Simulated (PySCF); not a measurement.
Order these species by their calculated properties.

Each SMILES stands for a single optimised conformer of the isolated species (atoms past krypton carry core potentials, spin–orbit coupling is left out); the electronic structure was computed with PySCF and density fitting.

Dipoles, sizes and rotational constants follow the conformer. The torsions of the flexible species, by atom-mapped SMILES:
- `[CH3:1][CH:2]([CH3:3])[O:4][GeH3:5]`: C1–C2–O4–Ge5 116°
- `[CH:1]#[C:2][C@H:3]([SiH2:4][Br:5])[SiH2:6][O:7][SiH3:8]`: C2–C3–Si4–Br5 -176°, C2–C3–Si6–O7 -44°, C3–Si6–O7–Si8 43°
- `[CH3:1][C:2](=[O:3])[CH2:4][SH:5]`: C1–C2–C4–S5 -77°, H–S5–C4–C2 -61°
- `[CH3:1][CH2:2][CH2:3][NH+:4]1[CH2:5][CH2:6][CH2:7]1`: C1–C2–C3–N4 60°, C2–C3–N4–C5 69°
- `[PH3+:1][SiH2:2][CH:3]1[CH2:4][CH2:5][CH2:6]1`: P1–Si2–C3–C4 59°
- `[CH3:1][O:2][C@H:3]1[CH2:4][S:5]1`: C1–O2–C3–C4 -153°

The conformers of `C[C@@H]1CCC[NH2+]C1` aren't listed.

Problem. Rank by static isotropic polarisability, highest first (CAM-B3LYP/def2-SVPD at PBE0-D3(BJ)/def2-SVP geometries).
A. `C[C@@H]1CCC[NH2+]C1`
B. `O=C(CS)C`
C. `O([SiH2][C@@H]([SiH2]Br)C#C)[SiH3]`
D. `CC(C)[O][GeH3]`

Solution. C (134.8 au), D (73.3 au), A (71.4 au), B (61.1 au).

Problem. By how much do the two ends of that ranking differ?

Solution. By 73.7 au, between `C#C[C@H]([SiH2]Br)[SiH2]O[SiH3]` and `CC(=O)CS`.

Problem. Rank by HOMO–LUMO gap, highest first (CAM-B3LYP/def2-SVPD at PBE0-D3(BJ)/def2-SVP geometries).
A. `C[C@@H]1CCC[NH2+]C1`
B. `CC(C)[O][GeH3]`
C. `O([SiH2][C@@H]([SiH2]Br)C#C)[SiH3]`
D. `O=C(CS)C`

Solution. A (11.28 eV), B (10.03 eV), C (9.37 eV), D (8.64 eV).

Problem. Rank by lowest singlet excitation, lowest first (TDDFT CAM-B3LYP/def2-SVPD at PBE0-D3(BJ)/def2-SVP geometries).
A. `C#C[C@H]([SiH2]Br)[SiH2]O[SiH3]`
B. `CC(C)[O][GeH3]`
C. `C[C@@H]1CCC[NH2+]C1`
D. `CC(=O)CS`

Solution. D (4.31 eV), A (6.04 eV), B (6.64 eV), C (8.57 eV).

Problem. Rank by smallest rotational constant, highest first (PBE0-D3(BJ)/def2-SVP).
A. `[H]B([H])([H])<-[Te](C)C`
B. `C#C[C@H]([SiH2]Br)[SiH2]O[SiH3]`
C. `CO[C@H]1CS1`
D. `CC(=O)CS`
E. `C1CC([SiH2][PH3+])C1`
F. `CCC[NH+]1CCC1`
G. `CC(C)[O][GeH3]`

Solution. A (2.894 GHz), C (2.376 GHz), D (2.132 GHz), F (1.377 GHz), G (1.314 GHz), E (0.976 GHz), B (0.302 GHz).

Problem. Rank by HOMO energy, highest first (CAM-B3LYP/def2-SVPD at PBE0-D3(BJ)/def2-SVP geometries).
A. `CC(CS)=O`
B. `Br[SiH2][C@@H](C#C)[SiH2]O[SiH3]`
C. `[GeH3][O]C(C)C`
D. `C[C@@H]1CCC[NH2+]C1`

Solution. A (-8.51 eV), B (-8.92 eV), C (-9.07 eV), D (-14.83 eV).

Wall-clock times with 11 to 21 atoms in the input: PBE0-D3(BJ)/def2-SVP geometry optimisation (7 runs), 16 s to 3.3 min each; TDDFT CAM-B3LYP/def2-SVPD (4 runs), 59 s to 7.3 min each. They ran on one thread of various AMD EPYC, Arm Neoverse and Intel Xeon processors (where recorded). This isn't a like-for-like benchmark. Some hosts were shared with other jobs, which can slow a run.
